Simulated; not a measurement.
Computed with an electronic-structure code on PBE0-D4/def2-TZVP structures; ΔE is electronic, products minus reactants. CCSD(T)/CBS adds triple-zeta CCSD(T) − MP2 to the extrapolated MP2 energy (def2 sets, frozen cores). Each species was taken in one conformer, which may not be the lowest.

`B[SiH2]C=N` + `NC(F)S` → `BNC(F)S` + `N=C[SiH3]`  (cleavage of the B–Si bond)

| species | CCSD/def2-TZVPP energy (Eh) |
| --- | --- |
| `B[SiH2]C=N` | -410.04985 |
| `NC(F)S` | -592.54398 |
| `BNC(F)S` | -617.95252 |
| `N=C[SiH3]` | -384.70199 |

**Question.** Work out ΔE.

**Answer.** ΔE = (-617.95252) + (-384.70199) − (-410.04985) − (-592.54398) = -0.06068 Eh = -159.3 kJ/mol. CCSD(T)/CBS gives -159.0 kJ/mol.

Largest T1 diagnostic among the species: 0.014.

In def2-TZVPP, CCSD(T) changes the Hartree–Fock value by −5.4 kJ/mol (the triples alone add −1.3 kJ/mol) and MP2 changes it by −12.2 kJ/mol. From PBE to PBE0 (25 % exact exchange), in def2-TZVPP and without D4, ΔE moves by −3.1 kJ/mol.

Wall times of runs on species here (8 to 10 atoms): PBE0-D4/def2-TZVPP single point (4 runs), 1.8 to 2.6 s each on 2 to 4 threads; PBE0-D4/def2-TZVP vibrational analysis (3 runs), 52 s to 2 min each on 2 threads. The processor was Arm Neoverse V2. The hosts were shared with other jobs. The program was a development build.
